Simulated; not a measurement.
The numbers below are computed, except where a source is named.
The mean radii <r> (bohr) of the occupied orbitals of an atom or ion are listed with their occupations. Level of theory: scalar-relativistic Kohn-Sham, PBE, spin-unpolarised, spherical densities, finite nucleus; Fermi nuclear charge, rms radius of each element as measured or else 0.836 A^(1/3) + 0.57 fm (a radial shooting solver on a logarithmic mesh with Libxc functionals).

orbital  occ.      <r>
1s          2  0.01087
2s          2  0.04558
2p          6  0.04466
3s          2   0.1184
3p          6   0.1263
3d         10   0.1159
4s          2   0.2530
4p          6   0.2796
4d         10   0.2886
4f         14   0.2762
5s          2   0.5057
5p          6   0.5787
5d         10   0.6595
6s          2    1.071
6p          6    1.348
5f         13   0.8464
7s          2    2.927
6d          5    2.223

Name the element and its charge.

Answer. Z = 106, seaborgium, charge 0: Sg in [Rn] 5f13 6d5 7s2. The 1s radius gives Z: for a bare nucleus <r> = (2 gamma + 1)/(2Z) with gamma = sqrt(1 - (Z/c)^2), 0.0107 bohr for Z = 106, and screening makes it slightly larger (0.01087 here). The occupations add up to 106, and the charge is Z minus that.

Run time: the calculation behind this needed 0.21 s on one thread (processor not recorded).
